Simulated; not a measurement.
Starting geometry of a relaxation: C2H11NSi2 (intended: SMILES NCC[SiH2][SiH3]), H10 moved onto N1.

```xyz
16

N     -1.9468    -0.1942     0.8738
C     -1.1574     0.9260     0.3686
C     -0.6555     0.6456    -1.0501
Si     0.5506    -0.7936    -1.1090
Si     2.4047    -0.2975     0.0352
H     -2.2072     0.0212     1.8633
H     -2.8412    -0.2347     0.3328
H     -1.7815     1.8473     0.3573
H     -0.2939     1.1097     1.0443
H     -1.1986    -0.9581     0.9141
H     -0.1373     1.5471    -1.4394
H     -0.0767    -1.9943    -0.5373
H      0.9125    -1.0584    -2.5091
H      3.3570    -1.4128    -0.0699
H      3.0080     0.9217    -0.5226
H      2.0633    -0.0751     1.4479
```
Charge 0, spin multiplicity 1.

Question: What does the optimisation end at, by B3LYP (VWN5)/def2-TZVP, restricted?

Answer: After 78 energy evaluations the energy has fallen by 3.24 eV and it ends as a complex of C2H8Si2 + H3N (closest contact N1···H9 2.6 Å), SMILES C=C[SiH2][SiH3].N. Against the start: No longer counted as bonds: N1–C2 (1.46 → 3.67 Å). The end point (C1): very flat minimum (lowest mode 15 cm⁻¹; its symmetry is not resolved).

Final geometry:
```xyz
16

N     -2.9878    -0.7327     1.5601
C     -0.9487     1.5978    -0.4128
C      0.1639     1.2743    -1.0738
Si     0.9137    -0.4345    -1.1027
Si     3.0074    -0.4867    -0.0228
H     -3.0784    -0.5116     2.5457
H     -3.9247    -0.8510     1.1904
H     -1.3329     2.6143    -0.4203
H     -1.5236     0.8751     0.1599
H     -2.5228    -1.6316     1.4944
H      0.6814     2.0598    -1.6229
H     -0.0039    -1.3963    -0.4394
H      1.1221    -0.8826    -2.5066
H      3.6255    -1.8335    -0.1357
H      3.9382     0.4980    -0.6328
H      2.8705    -0.1589     1.4193
```

Another start of this set ends 0.87 eV lower at this level ([SiH3]CCN[SiH3]; C1). On the way the run lingered on a plateau 0.097 eV above its end. Distances between the pieces and their soft modes are only loosely converged. Bonds are judged by distance (1.2 times the sum of covalent radii, 1.32 for bridging hydrogen, 1.5 where pieces are held stiffly; atoms across a flat four-ring of two O, N, S or halogen bridges, and doubly bridged s-block atoms, are not joined).
